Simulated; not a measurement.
Species: Si+. Configuration: [Ne] 3s2 3p1. Method: non-relativistic Kohn-Sham, r2SCAN, spin-unpolarised, spherical densities, point nucleus; meta-GGA in the generalised Kohn-Sham scheme; computed with a radial shooting solver on a logarithmic mesh with Libxc functionals.

Unscreened Slater integrals over Kohn-Sham orbitals (cm^-1).

integral    value
F0(3p,3p)   81163
F2(3p,3p)   41482
F0(3p,3s)   87256
G1(3p,3s)   57668
F0(3p,2p)  110120
F2(3p,2p)   16208
G0(3p,2p)  6471.6
G2(3p,2p)  6234.1
F0(3p,2s)  109320
G1(3p,2s)  5033.5
F0(3s,3s)   95063
F0(3s,2p)  126080
G1(3s,2p)  8238.6
F0(3s,2s)  125410
G0(3s,2s)  6552.1
F0(2p,2p)  376400
F2(2p,2p)  172840
F0(2p,2s)  361010
G1(2p,2s)  215620
F0(2s,2s)  351110

Derived for the open shells (J is the average intra-shell exchange parameter used in DFT+U). 3p: J = F2/5 = 8296 cm^-1.

Timing: the calculation behind this took 0.04 s of wall time on one thread (processor not recorded).
